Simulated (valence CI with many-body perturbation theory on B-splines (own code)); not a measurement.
Mt¹⁰³⁺ in brief

Computed by relativistic CI+MBPT: four valence electrons over a frozen Dirac-Fock core [He], radial functions for each j: 9 s, 9 p, 8 d, 6 f, 3 g, 1 h, with the one-electron correlation potential Σ1 (screened to all orders), the two-electron term Σ2, the three-electron term Σ3, Breit, model QED; selected single and double excitations, second order for the rest, scaled by the run's own slope (own B-spline code, finite nucleus).

No measured spectrum was set against this ion. As an estimate, large intervals hold to a few tenths of a per cent, small ones and those within an open d or f shell to about a per cent.

Levels are named by their leading jj configuration (3d3/2^4 stands for four electrons in 3d with j = 3/2), which in mixed levels can hold well under half, so a name can repeat and another be missing.

Rates and lifetimes use the calculated energies. Strong lines usually hold to 10 to 20 %, long lifetimes can be off by a factor of two.

What is the ground level?

(2s^2 2p1/2^2) J=0, composition 67 % 2s2.2p2 3P + 33 % 2s2.2p2 1S.

How well does LS coupling describe the low levels?

Among the lowest 20 levels the leading LS term, summed over configurations, holds 68 % on average. For single configurations the figures are 68 % in LS and 100 % in jj coupling. Terms mix most in the J = 1 level at 10345 eV, where the leading one holds 33 %.

What is the ionisation energy?

48550 eV; NIST lists 48500 ± 500 eV (theoretical).

Among levels below 32554 eV, which E1 lines absorb most strongly from the ground level?

to (2s^2 2p1/2 3d3/2) J=1 at 0.03961 nm, f = 0.790; to (2s 2p1/2^2 2p3/2) J=1 at 0.1198 nm, f = 0.574; to (2s 2p1/2^2 3p1/2) J=1 at 0.04302 nm, f = 0.278.

What are the static dipole polarisabilities of the lowest levels?

(2s^2 2p1/2^2) J=0 5.49e-06 bohr³, of which the core gives 2.68e-08.

The run behind this took 17 s on one thread of Arm Neoverse V1. The host was shared with other jobs.
